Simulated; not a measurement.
Values are calculated unless marked as measured or tabulated.
Species: the tantalum ion Ta4+. Configuration: [Kr] 4d10 4f14 5s1.5 5p6 5d1 5f0.5 (fractional occupations, a model configuration).

Code: a radial shooting solver on a logarithmic mesh with Libxc functionals. Model: scalar-relativistic Kohn-Sham, SCAN, spin-polarised, spherical densities, finite nucleus; open shells are filled with parallel spins first (spin-orbit coupling, left out, can overturn this in heavy ions); meta-GGA in the generalised Kohn-Sham scheme; Fermi nuclear charge, rms radius 5.3507 fm.

Energy parts (hartree):
total: -15599.7730
kinetic: 17135.4703
electron-nucleus: -38402.4313
Hartree: 5982.0625
exchange-correlation: -314.8746

Orbitals (lengths in bohr, moments of r in powers of bohr):
| orbital | occ. | eigenvalue (hartree) | <1/r> | <r> | <r^2> |
|---|---|---|---|---|---|
| 1s up | 1 | -2479.990 | 85.41 | 0.01867 | 0.0004788 |
| 1s down | 1 | -2479.986 | 85.41 | 0.01866 | 0.0004788 |
| 2s up | 1 | -428.5162 | 19.98 | 0.07892 | 0.007369 |
| 2s down | 1 | -428.5119 | 19.98 | 0.07892 | 0.007369 |
| 2p up | 3 | -375.6331 | 18.15 | 0.07056 | 0.006083 |
| 2p down | 3 | -375.6287 | 18.15 | 0.07056 | 0.006083 |
| 3s up | 1 | -99.94055 | 7.402 | 0.2046 | 0.04784 |
| 3s down | 1 | -99.93848 | 7.402 | 0.2045 | 0.04784 |
| 3p up | 3 | -84.10970 | 6.842 | 0.2047 | 0.04860 |
| 3p down | 3 | -84.10696 | 6.842 | 0.2047 | 0.04860 |
| 3d up | 5 | -65.61153 | 6.460 | 0.1857 | 0.04043 |
| 3d down | 5 | -65.60738 | 6.460 | 0.1857 | 0.04043 |
| 4s up | 1 | -21.97846 | 3.131 | 0.4586 | 0.2373 |
| 4s down | 1 | -21.97332 | 3.130 | 0.4587 | 0.2374 |
| 4p up | 3 | -16.76187 | 2.850 | 0.4873 | 0.2701 |
| 4p down | 3 | -16.75755 | 2.850 | 0.4874 | 0.2702 |
| 4d up | 5 | -10.06229 | 2.531 | 0.5230 | 0.3172 |
| 4d down | 5 | -10.05625 | 2.531 | 0.5230 | 0.3170 |
| 5s up | 1 | -4.46496 | 1.225 | 1.086 | 1.321 |
| 5s down | 0.5 | -4.41388 | 1.234 | 1.080 | 1.307 |
| 5p up | 3 | -3.17245 | 1.046 | 1.249 | 1.757 |
| 5p down | 3 | -3.11099 | 1.052 | 1.244 | 1.745 |
| 4f up | 7 | -2.68337 | 2.012 | 0.6318 | 0.5023 |
| 4f down | 7 | -2.67049 | 2.017 | 0.6291 | 0.4967 |
| 5d up | 1 | -1.65095 | 0.7607 | 1.679 | 3.222 |
| 5f up | 0.5 | -0.67273 | 0.3589 | 3.416 | 13.21 |

The highest occupied level is 5f up at -18.306 eV. The electron density at the nucleus is 1.394e+06 e/bohr^3 (large components only). Summed over all electrons, <r^2> = 35.41 bohr^2, which gives a Langevin (diamagnetic) susceptibility term of -28 x 10^-6 cm^3/mol. The density falls to 0.001 e/bohr^3 at r = 3.66 bohr. The spin density at the nucleus is 374.2 e/bohr^3 (1s 1.1, 2s 0.2, 3s 1.0, 4s 3.4, 5s 368.6). Spin moment in Bohr magnetons: 2.

Empty levels of this run are not shown, since the potential may be unsettled where no density lies.

The calculation behind this took 0.37 s (wall time) on one thread (processor not recorded).
